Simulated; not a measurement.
The numbers below are computed, except where a source is named.
How relativity changes the ionisation of the hassium ion Hs+ ([Rn] 5f14 6d5 7s2) to Hs2+ ([Rn] 5f14 6d5 7s1). Spin-unpolarised spherical Kohn-Sham, PBE, point nucleus unless stated (finite: rms radius 5.9666 fm), a radial shooting solver on a logarithmic mesh with Libxc functionals. A level marked "c x" has the speed of light scaled by that factor and shares open shells by 2j + 1; other Dirac levels either fill j = l - 1/2 first or share by 2j + 1.

level,E(Hs+) (hartree),E(Hs2+) (hartree),IE (eV),HOMO,<r> HOMO (bohr)
non-rel.,-37558.6959,-37558.1519,14.805,7s,3.240
scalar-rel.,-42624.6173,-42623.8894,19.806,6d,1.957
"scalar-rel., finite nucleus",-42524.7963,-42524.0726,19.691,6d,1.955
"Dirac, 2j+1 shares",-42964.5321,-42963.8042,19.805,6d5/2,2.022
"Dirac, low j first",-42964.6870,-42963.9692,19.530,6d5/2,2.042
"Dirac, 2j+1 shares, finite nucleus",-42860.8817,-42860.1581,19.691,6d5/2,2.020
"Dirac, c x 100",-37559.0617,-37558.5176,14.805,7s1/2,3.240

NIST Atomic Spectra Database: 18.2 eV (semi-empirical). The relativistic part of the total energy of Hs+ is -5302 hartree (Dirac, 2j+1 shares, finite nucleus), 14 % of the non-relativistic value. Spin polarisation and multiplet splitting of open shells are left out at every level.

Beside tabulated values, note that relativity, absent from the non-relativistic runs, is large for the heavy elements, and spin-unpolarised runs miss the spin-polarisation part of the exchange energy of open shells, and scalar-relativistic runs lack spin-orbit coupling.

Run times: 14 timed runs behind this needed 0.14 to 0.24 s of wall time each (median 0.21 s), on one thread (processor not recorded).
